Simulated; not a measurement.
Reactions of CH8Si3, SMILES `[SiH3]C1[SiH2][SiH2]1`.

Computed with an electronic-structure code on PBE0-D4/def2-TZVP structures; ΔE is electronic, products minus reactants. CBS: MP2 limit from def2 TZ/QZ plus the TZ coupled-cluster correction, frozen cores. This one scheme is used for every species, atoms too. For atomizations the MP2-based limit and the directly extrapolated one differ by several kJ/mol either way, and by 10 to 25 for some Ge, Se and Sn compounds, so smaller differences from it don't rank the levels. Functionals use def2-TZVPP. No spin–orbit coupling; open shells (•) take unrestricted orbitals. Spin–orbit coupling would lower the free atoms: a little for C, Si. def2 core potentials past Kr. For Br, In outer-core shells are correlated without core-valence functions, so the limit isn't a true one: a few kJ/mol of doubt a bond, and 10 to 20 or more in all where bonds break to atoms. Scalar relativity is left out up to krypton. Each species was taken in one conformer, which may not be the lowest. Close contacts that the SMILES don't draw, and that count in the energies: H···Si 1.62 Å in `[SiH3]C1[SiH2][SiH2]1`; H···Si 1.61 Å in `ClC1[SiH2][SiH2]1`.

```
                                                                                      reaction  CCSD(T)/CBS(def2) (kcal/mol)
                                     `[SiH3]C1[SiH2][SiH2]1` + NH₃ → `NC1[SiH2][SiH2]1` + SiH₄                             ?
`[SiH3]C1[SiH2][SiH2]1` + `[OH][In]([SH])[Br]` → `[SiH3][O][In]([SH])[Br]` + `C1[SiH2][SiH2]1`                             ?
                                    `[SiH3]C1[SiH2][SiH2]1` + HCl → `ClC1[SiH2][SiH2]1` + SiH₄                             ?
                                                   `[SiH3]C1[SiH2][SiH2]1` → C• + 8 H• + 3 Si•                         892.9
                                        `[SiH3]C1[SiH2][SiH2]1` → `C1[SiH2][SiH2]1` + `[SiH2]`                          54.0
                                             `[SiH3]C1[SiH2][SiH2]1` → `C1[SiH2][SiH2][SiH2]1`                         -26.7
           `[SiH3]C1[SiH2][SiH2]1` + `O[SiH](Cl)Cl` → `[SiH3]O[SiH](Cl)Cl` + `C1[SiH2][SiH2]1`                         -27.2
               `[SiH3]C1[SiH2][SiH2]1` + `N[SiH](N)O` → `N[SiH](N)O[SiH3]` + `C1[SiH2][SiH2]1`                         -27.4
               `[SiH3]C1[SiH2][SiH2]1` + `C[SiH](O)S` → `C[SiH](O)S[SiH3]` + `C1[SiH2][SiH2]1`                         -17.1
                         `[SiH3]C1[SiH2][SiH2]1` + `C=NCO` → `C=NCO[SiH3]` + `C1[SiH2][SiH2]1`                         -23.7
```

Fill in the missing values. (Best estimate.)

The calculation gave: `[SiH3]C1[SiH2][SiH2]1` + NH₃ → `NC1[SiH2][SiH2]1` + SiH₄: +21.2 kcal/mol; `[SiH3]C1[SiH2][SiH2]1` + `[OH][In]([SH])[Br]` → `[SiH3][O][In]([SH])[Br]` + `C1[SiH2][SiH2]1`: -26.8 kcal/mol; `[SiH3]C1[SiH2][SiH2]1` + HCl → `ClC1[SiH2][SiH2]1` + SiH₄: +24.7 kcal/mol.

Largest T1 diagnostic: 0.015, for `[SiH3]C1[SiH2][SiH2]1`.

Wall-clock times of runs on species here (2 to 13 atoms): PBE0-D4/def2-TZVPP single point (19 runs), 0.2 to 8.5 s each on 2 to 4 threads, plus one NVIDIA H100 GPU for one of the runs; PBE0-D4/def2-TZVP relaxation (19 runs), 0.65 to 61 s each on 2 to 4 threads, plus one NVIDIA H100 GPU for 3 of the runs; CCSD(T)/def2-TZVPP single point (19 runs), 0.25 s to 9.4 min each on 2 to 4 threads, plus one NVIDIA H100 GPU for 4 of the runs; PBE0-D4/def2-TZVP vibrational analysis (14 runs), 0.9 s to 4.7 min each on 2 to 4 threads. They ran on various AMD EPYC, Arm Neoverse and Intel Xeon processors (where recorded). Some hosts and some GPUs were shared, so the times are rough. The program was a development build.
